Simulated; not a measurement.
The gradient vanishes at this geometry of TiCl3(OH).

```xyz
6

Ti     0.0863     0.3370    -0.5551
Cl    -1.1796    -1.6193    -0.2344
Cl    -1.0308     2.0180    -1.4537
Cl     2.2448     0.1117    -0.9776
O     -0.2951    -0.0607     1.3815
H      0.1745    -0.7866     1.8394
```
Charge 0, spin multiplicity 3.

**Question.** Minimum or saddle, according to PBE/def2-TZVP, unrestricted as run?

**Answer.** Minimum. Modes (cm⁻¹): 54, 91, 100, 102, 244, 305 (the lowest ones). Another start of this set ends 0.323 eV lower at this level (four-coordinate with largest angles of 118° and 117°, with a short Cl···Cl contact of 2.63 Å; that end against this one: O–Ti 1.78 against 2.01 Å; Cl–Ti 2.22/2.39 against 2.21/2.35 Å; sorted bond angles differing by up to 48°; Cl–Ti–O–H torsions 37/180° against 39/74/179°, perhaps another electronic state; Cs). At this point <S²> = 2.01. The multiplicity was held at 3; other spin states were not compared, and one may lie lower.
